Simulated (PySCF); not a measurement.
**Computed spin Hamiltonian**

C3H11N2Si (doublet state).
Cartesian coordinates in Å at the GFN2-xTB level; atoms count from 1:
```xyz
17
C3H11N2Si angstrom
C      2.6345    0.7108    0.2512
C      1.9633   -0.5593   -0.2765
N      0.6225   -0.3378   -0.7207
Si    -0.7476   -0.3979    0.3254
N     -1.9569    0.0575   -0.7642
C     -3.3288    0.1672   -0.5417
H      2.6861    1.4626   -0.5336
H      2.0579    1.1138    1.0796
H      3.6429    0.4936    0.5944
H      1.9311   -1.3079    0.5178
H      2.5609   -0.9627   -1.1037
H      0.5666    0.2668   -1.5256
H     -0.8143   -1.7706    0.8544
H     -0.6710    0.4972    1.5031
H     -3.5614    0.8525    0.2852
H     -3.8251    0.5278   -1.4484
H     -3.7678   -0.8017   -0.2670
```

The hyperfine couplings belong to this conformer and change with its torsions.

As a line formula: `[SiH2](NCC)[N]C` [radical].

Computed, not measured: PySCF, UKS B3LYP, pcH-1 on C H N Si, non-relativistic, mean-field spin-orbit, GIAO. The structure is a single GFN2-xTB conformer in the gas phase; no vibrational or solvent corrections. Couplings are sensitive to structure, and on GFN2-xTB geometries they can be far from those on DFT ones. Stability of the SCF solution: not tested.

- g1, g2, g3: 2.00218, 2.00404, 2.01225
- g_iso: 2.00616
- Form of g: rhombic: the two nearest values differ by 19 % of g3 − g1
- ⟨S²⟩: 0.7536 (exact 0.7500)
- α and β electrons: 29, 28
- HOMO–LUMO gap, α and β orbitals: 6.80, 2.83 eV

Hyperfine couplings atom by atom, in MHz; T1 to T3 are the principal values of the dipolar part; ρ(0) is the spin density at the nucleus:

```
atom  isotope  a_iso  of which spin–orbit     T1     T2    T3  Mulliken spin population  ρ(0) (bohr⁻³)
  C1      13C    4.3                  0.0   -0.5   -0.4   0.9                      0.00         0.0038
  C2      13C   -2.0                  0.0   -0.4   -0.1   0.4                      0.00        -0.0018
  N3      14N    0.1                  0.0   -1.7   -1.2   2.9                      0.03         0.0004
 Si4     29Si   39.3                 -0.1   -2.0    0.2   1.7                     -0.03        -0.0443
  N5      14N   28.8                  0.2  -40.0  -38.7  78.7                      0.89         0.0884
  C6      13C  -32.6                  0.1   -4.8    1.4   3.4                     -0.07        -0.0291
  H7       1H   -0.2                  0.0   -0.8   -0.6   1.3                      0.00        -0.0001
  H8       1H   -0.2                  0.0   -1.0   -0.5   1.6                      0.00         0.0000
  H9       1H    0.8                  0.0   -0.5   -0.5   1.0                      0.00         0.0002
 H10       1H    1.1                  0.0   -1.0   -0.9   2.0                      0.00         0.0002
 H11       1H    2.2                  0.0   -0.9   -0.8   1.7                      0.00         0.0005
 H12       1H   -1.9                  0.0   -3.6   -1.5   5.0                      0.00        -0.0004
 H13       1H   46.0                  0.0   -3.5   -2.3   5.7                      0.03         0.0103
 H14       1H   45.7                  0.0   -3.8   -2.1   5.8                      0.03         0.0102
 H15       1H  155.9                  0.0   -6.5   -3.6  10.1                      0.07         0.0349
 H16       1H   -1.8                  0.0   -5.1   -5.0  10.1                      0.00        -0.0004
 H17       1H  153.3                  0.0   -6.7   -3.9  10.6                      0.06         0.0343
```

The largest Mulliken spin populations are on N5 (+0.89), C6 (-0.07), H15 (+0.07) and H17 (+0.06). No atom but N5 exceeds +0.15.

Under fast tumbling the dipolar parts average out, and these isotropic splittings remain: 3 × 1H (H15/H16/H17, I = 1/2, 4 lines) with 3.65 mT, 2 × 1H (H13/H14, I = 1/2, 3 lines) with 1.63 mT, 1 × 14N (N5, I = 1, 3 lines) with 1.02 mT, 1 × 1H (H12, I = 1/2, 2 lines) with 0.07 mT and 2 × 1H (H10/H11, I = 1/2, 3 lines) with 0.06 mT.

Class means assume fast exchange of nuclei equivalent by connectivity; if that motion is slow, each nucleus keeps its own coupling. The three 1H nuclei of mean +102.5 MHz run from -1.8 to 155.9 MHz in the frozen geometry.

The 13C coupling of C6 (-32.6 MHz) shows only in satellite lines or after enrichment, since that isotope makes up about 1.07 % of natural carbon.

The 29Si coupling of Si4 (39.3 MHz) shows only in satellite lines or after enrichment, since that isotope makes up about 4.7 % of natural silicon.

The spin density at the nucleus, in bohr⁻³, is negative for Si4 (-0.0443), C6 (-0.0291) and C2 (-0.0018), for instance. A restricted open-shell determinant has no negative spin density anywhere; here it arises because α and β orbitals differ (spin polarisation).

Time: 70 s (with the writing of density and orbital grids); peak memory 1.1 GiB. Hardware: one thread, Arm Neoverse V1 (aarch64), no GPU, shared host.
